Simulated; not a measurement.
Results of a calculation; reference values are marked as such.
Species: Cl3+. Configuration: [Ne] 3s2 3d2 (not the ground configuration).

Level of theory: non-relativistic Kohn-Sham, LDA (Slater exchange, Perdew-Wang correlation), spin-polarised, spherical densities, point nucleus; open shells are filled with parallel spins first (a radial shooting solver on a logarithmic mesh with Libxc functionals).

Energy parts (hartree):
| part | energy |
|---|---|
| total | -454.42797 |
| kinetic | 453.63312 |
| electron-nucleus | -1059.02539 |
| Hartree | 176.15747 |
| exchange-correlation | -25.19318 |

Orbitals (lengths in bohr, moments of r in powers of bohr; <r^-3> diverges for s and p1/2):
orbital,occ.,eigenvalue (hartree),<r^4>,<1/r>,<r^2>,<r^-3>
1s down,1,-102.3505,0.0003273,16.51,0.01128,-
1s up,1,-102.3495,0.0003273,16.51,0.01128,-
2s up,1,-10.99777,0.1007,3.286,0.2367,-
2s down,1,-10.98081,0.09975,3.292,0.2358,-
2p up,3,-8.86796,0.08934,3.211,0.2051,102.0
2p down,3,-8.85414,0.08813,3.217,0.2039,102.4
3s up,1,-2.26603,7.523,1.004,2.197,-
3s down,1,-2.17700,7.642,1.003,2.207,-
3p up,0,-1.76865,10.82,0.9113,2.581,11.69
3p down,0,-1.68146,11.19,0.9080,2.612,11.61
3d up,2,-1.05773,23.89,0.7033,3.625,0.7926
3d down,0,-0.97649,27.06,0.6934,3.813,0.7766
4s up,0,-0.79972,184.0,0.4338,11.36,-
4s down,0,-0.76094,207.1,0.4181,12.04,-

The highest occupied level is 3d up at -28.782 eV. The configuration is held as typed, so some empty levels lie below it. The density falls to 0.001 e/bohr^3 at r = 3.36 bohr. The spin density at the nucleus is -0.3285 e/bohr^3 (1s 0.0045, 2s -0.3533, 3s 0.0203), a Fermi contact field of -17.2 T. The electron density at the nucleus is 3211 e/bohr^3. Summed over all electrons, <r^2> = 13.38 bohr^2, which gives a Langevin (diamagnetic) susceptibility term of -10.6 x 10^-6 cm^3/mol. Virial ratio -V/T = 2.00175. Spin moment in Bohr magnetons: 2.

Cost: the calculation behind this took 0.14 s of wall time on one thread (processor not recorded).
